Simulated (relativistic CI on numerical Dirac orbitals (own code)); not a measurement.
Radial Dirac CI calculation of Es LXIV.

Command:

```sh
python run_levels.py task.json out
```

Input:

```
atom Es  Z=99  charge=63  electrons=36
nucleus A=252  rms_radius_fm=5.8505
hamiltonian dirac-coulomb  breit=on  qed=on  c_scale=2
orbitals kli  potential=per-configuration
slater_scale 1
correlation none
mixing on
grid step=0.0125 r_max=2.3
scf mixing=0.05 start=thomas-fermi max_iterations=150 tolerance=2e-08 node_fill=0.05
configurations
  [Ar] 3d10 4s2 4p6
  [Ar] 3d10 4s2 4p5 4d
  [Ar] 3d10 4s2 4p4 4d2
end
```

Output:

```
SCF 1: [Ar] 3d10 4s2 4p6
 iter      energy (Ha)   residual   last orbital (Ha)
    1    -27699.345837   5.79e+00   -145.66136
    2    -27720.853189   5.42e+00   -146.52058
    3    -27886.922570   1.14e-01   -161.07206
    4    -27887.072391   1.01e-01   -161.43135
    5    -27887.139288   1.06e-02   -160.89444
    6    -27887.140316   1.95e-03   -160.84987
    7    -27887.140213   1.19e-03   -160.85988
    8    -27887.140107   6.36e-05   -160.86756
    9    -27887.140110   3.45e-05   -160.86741
   10    -27887.140113   8.79e-07   -160.86723
   11    -27887.140113   1.04e-07   -160.86723
   12    -27887.140113   6.73e-10   -160.86723
SCF 2: [Ar] 3d10 4s2 4p5 4d
 iter      energy (Ha)   residual   last orbital (Ha)
    1    -27689.343581   5.78e+00   -132.25561
    2    -27710.845999   5.41e+00   -133.32169
    3    -27876.576187   1.15e-01   -151.23226
    4    -27876.724404   1.02e-01   -151.70062
    5    -27876.793253   1.03e-02   -151.27486
    6    -27876.794228   3.52e-03   -151.22147
    7    -27876.793978   7.13e-05   -151.25110
    8    -27876.793977   7.64e-05   -151.25106
    9    -27876.793984   5.95e-07   -151.25060
   10    -27876.793984   6.13e-07   -151.25060
   11    -27876.793984   1.10e-09   -151.25060
SCF 3: [Ar] 3d10 4s2 4p4 4d2
 iter      energy (Ha)   residual   last orbital (Ha)
    1    -27679.186557   5.77e+00   -132.25561
    2    -27700.683472   5.40e+00   -133.31656
    3    -27866.053984   1.18e-01   -151.11069
    4    -27866.210822   1.07e-01   -151.59646
    5    -27866.280984   1.08e-02   -151.11867
    6    -27866.281756   1.83e-03   -151.06950
    7    -27866.281664   1.24e-03   -151.08149
    8    -27866.281583   8.51e-05   -151.09081
    9    -27866.281586   4.92e-05   -151.09059
   10    -27866.281590   1.19e-06   -151.09028
   11    -27866.281590   1.93e-07   -151.09029
   12    -27866.281590   1.13e-09   -151.09029
orbital energies (Ha): 3s -339.9199  3p1/2 -328.7257  3p3/2 -319.7204  3d3/2 -300.1304  3d5/2 -297.7655  4s -169.1584  4p1/2 -163.9901  4p3/2 -160.8672
configuration averages (Ha): Dirac-Coulomb, Breit, QED
  4p6                         -27887.140113   10.260332   16.874077
  4p5 4d                      -27876.793984   10.232604   16.851319
  4p4 4d2                     -27866.281590   10.205265   16.828577
levels: no., configuration, term, J, E (cm-1), weight
   1 4p6                    1S   0                0.0  0.99
   2 4p5 4d                 3P*  0          1888131.0  1.00
   3 4p5 4d                 3P*  1          1937621.1  0.78
   4 4p5 4d                 3F*  3          1980542.7  0.60
   5 4p5 4d                 3D*  2          1995138.1  0.52
   6 4p5 4d                 3F*  4          2111897.6  1.00
   7 4p5 4d                 1D*  2          2136355.2  0.46
   8 4p5 4d                 3D*  3          2204358.2  0.68
   9 4p5 4d                 3D*  1          2353752.4  0.57
  10 4p5 4d                 3F*  2          2639155.9  0.69
  11 4p5 4d                 3D*  2          2817660.7  0.42
  12 4p5 4d                 3F*  3          2847654.8  0.39
  13 4p5 4d                 1P*  1          2932240.0  0.75
  14 4p4 4d2                5D   0          3754630.1  0.51
lowest total energy -27860.321446 Ha
end: converged
```

Against the reference input this run has: speed of light × 2, SCF mixing 0.05, start potential thomas-fermi. The reference run ends at -30525.981179 Ha with Breit and QED terms. With a changed speed of light or nuclear radius the levels are not those of the real ion, and the QED model is not rescaled.
